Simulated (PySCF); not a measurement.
Bonding in 4-methoxybenzylamine

4-methoxybenzylamine, C8H11NO.
SMILES with atom numbers: `[CH3:1][O:2][c:3]1[cH:4][cH:5][c:6]([CH2:7][NH2:8])[cH:9][cH:10]1` (hydrogens: H11, H12, H13 on C1; H14 on C4; H15 on C5; H16, H17 on C7; H18, H19 on N8; H20 on C9; H21 on C10)

Cartesian coordinates in Å at the GFN2-xTB level; atoms count from 1:
```
atom  x, y, z in Å
C1     3.651    0.168    0.755
O2     2.894   -0.214   -0.367
C3     1.538   -0.069   -0.318
C4     0.843   -0.448   -1.467
C5    -0.530   -0.336   -1.521
C6    -1.247    0.158   -0.439
C7    -2.748    0.264   -0.471
N8    -3.323   -0.596    0.558
C9    -0.552    0.527    0.703
C10    0.826    0.419    0.772
H11    3.526    1.232    0.981
H12    4.690   -0.022    0.488
H13    3.391   -0.424    1.638
H14    1.405   -0.831   -2.304
H15   -1.051   -0.635   -2.420
H16   -3.051    1.291   -0.236
H17   -3.110    0.030   -1.487
H18   -4.336   -0.550    0.531
H19   -3.050   -1.560    0.393
H20   -1.104    0.898    1.552
H21    1.330    0.716    1.678
```

Bond orders from the PBE0/pcSseg-1 density (PySCF). Isolated species at its GFN2-xTB geometry (one conformer only).

Question: Where do the orders between heavy atoms depart from those drawn in the SMILES?

Answer: The largest departure is 0.148, at C10–C3 (drawn aromatic, 1.352), counting aromatic bonds as 1.5. The bonds drawn aromatic range from 1.35 to 1.47.

Question: Set the Mayer orders of the bonds between heavy atoms beside their lengths.

Answer: 
| bond | drawn as | length (Å) | Mayer order |
| --- | --- | --- | --- |
| C1–O2 | single | 1.406 | 0.914 |
| O2–C3 | single | 1.365 | 1.004 |
| C3–C4 | aromatic | 1.395 | 1.392 |
| C4–C5 | aromatic | 1.379 | 1.472 |
| C5–C6 | aromatic | 1.389 | 1.397 |
| C6–C7 | single | 1.505 | 1.073 |
| C7–N8 | single | 1.460 | 1.028 |
| C6–C9 | aromatic | 1.387 | 1.408 |
| C9–C10 | aromatic | 1.384 | 1.437 |
| C10–C3 | aromatic | 1.391 | 1.352 |

By pair of heavy elements: C–O: lowest C1–O2 (0.914, 1.406 Å), highest O2–C3 (1.004, 1.365 Å). C–C: lowest C6–C7 (1.073, 1.505 Å), highest C4–C5 (1.472, 1.379 Å); in 1 of the 21 pairs the longer bond (by over 0.003 Å) has the higher order (by 0.02 or more).

Question: And the bonds to hydrogen?

Answer: C–H: 0.93 to 0.97 (9 bonds); H–N: 0.95 (2 bonds).

Question: Sum the orders of all bonds at each heavy atom with more than one neighbour and set the sums beside the valence in the SMILES.

Answer: C1 3.793 (drawn 4), O2 1.918 (drawn 2), C3 3.748 (drawn 4), C4 3.819 (drawn 4), C5 3.836 (drawn 4), C6 3.878 (drawn 4), C7 3.973 (drawn 4), N8 2.934 (drawn 3), C9 3.805 (drawn 4), C10 3.734 (drawn 4). Orders between atoms that aren't bonded are not in these sums.

For a closed shell the Mayer order of atoms A and B is Σ (PS)μν (PS)νμ over the basis functions μ on A and ν on B, with P the density and S the overlap matrix.

The PBE0/pcSseg-1 NMR shielding run behind this (21 atoms in its input) took 43 s of wall time on one thread of Arm Neoverse V2, with a peak memory of 0.94 GiB. The host was shared with other jobs.
